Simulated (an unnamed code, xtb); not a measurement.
CH5AlOS: 9 structures ranked

9 gas-phase structures of CH5AlOS, found in a search over its isomers (lower ones may exist). Each was relaxed with GFN2-xTB; where two conformers were screened, the lower at r2SCAN-D4/def2-SVP//GFN2-xTB is listed:

A. `[CH3][Al]([OH])[SH]`, a singlet
B. `[AlH2][O]CS`, a singlet
C. a singlet given by its coordinates
D. `C[S@+]1[O][AlH2-]1`, a singlet
E. a singlet given by its coordinates
F. `CS[O][AlH2]`, a singlet
G. `C1[OH+][AlH2-][S]1`, a singlet
H. `C[O][AlH][SH]`, a singlet
I. `C[S][AlH][OH]`, a singlet

C (Å):

```xyz
9

C     1.0435   -0.1224   -0.3424
Al   -0.6859    0.7455    0.1776
O    -1.3475    1.9093   -0.7608
S    -0.1897   -1.4057   -0.9612
H     1.8164   -0.6644    0.2015
H     1.4929    0.2546   -1.2673
H    -1.3997    0.2759    1.4334
H    -0.4902   -1.9029    0.2403
H    -1.7571    2.5492   -1.3253
```

Close contacts (Å): C1–Al2 2.00, C1–S4 1.88, Al2–O3 1.63, Al2–S4 2.48, C1–H5 1.09, C1–H6 1.10, Al2–H7 1.52, O3–H9 0.95, S4–H8 1.33.

E (Å):

```xyz
9

C     1.0305   -2.7626    0.3778
Al    0.1900   -0.8024   -1.0983
O     0.3965   -1.5511    0.4203
S     1.5905   -3.0530   -1.3584
H    -1.1109   -1.0822   -1.8590
H     1.2961    0.1787   -1.5312
H     2.6754   -2.2796   -1.2837
H     1.9078   -2.7978    1.0286
H     0.3577   -3.5924    0.6118
```

Close contacts (Å): C1–O3 1.37, C1–S4 1.85, Al2–O3 1.71, Al2–S4 2.66, C1–H8 1.09, C1–H9 1.09, Al2–H5 1.53, Al2–H6 1.54, S4–H7 1.33.

Q: Which do you expect lowest at r2SCAN-D4/def2-SVP//GFN2-xTB, and how would the others follow?

A: Calculated order at r2SCAN-D4/def2-SVP//GFN2-xTB: A (0.0), I (17.3), H (21.5), C (42.2), E (55.0), G (55.9), B (59.5), D (69.2), F (73.3) kcal/mol. Less than 1 kcal/mol parts E and G, so the order within that pair means little.

Energies above the lowest of each column, in kcal/mol; the last columns are at r2SCAN-D4/def2-SVP geometries and were run for some of them only (a dash: not run or not comparable):

```
structure  GFN2-xTB  HF/STO-3G  r2SCAN-D4/def2-SVP//GFN2-xTB  r2SCAN-D4/def2-SVP  CCSD(T)/def2-SVP + ΔMP2/def2-TZVPP
        A       5.5        0.0                           0.0                 0.0                                 0.0
        I       0.0       13.5                          17.3                17.1                                16.3
        H       1.1        6.9                          21.5                   –                                   –
        C      26.8       44.9                          42.2                   –                                   –
        E      23.1       22.1                          55.0                   –                                   –
        G      34.1        7.6                          55.9                   –                                   –
        B      21.1       36.0                          59.5                   –                                   –
        D      37.1       32.2                          69.2                   –                                   –
        F      28.6       45.0                          73.3                   –                                   –
```

CCSD(T)/def2-SVP + ΔMP2/def2-TZVPP puts A lowest of those it was run on; GFN2-xTB picks I. Some further structures that were screened fall inside this span and aren't listed. Flexible structures stand in one conformer each, not always the lowest. Frequencies (r2SCAN-D4/def2-SVP) were run for A, I alone. ΔMP2 is the change of the MP2 energy from the smaller to the larger basis.

Over these structures GFN2-xTB departs from r2SCAN-D4/def2-SVP//GFN2-xTB by 11.3 kcal/mol on average once a common shift is removed. The r2SCAN-D4/def2-SVP//GFN2-xTB energy: about 8.3 s on a shared host (unnamed code, xtb 6.7.1).

Hardware for the timed runs behind this: one thread of Intel Xeon at 2.5 GHz (Skylake/Cascade Lake). The machines were shared, and the unnamed code was a development build.
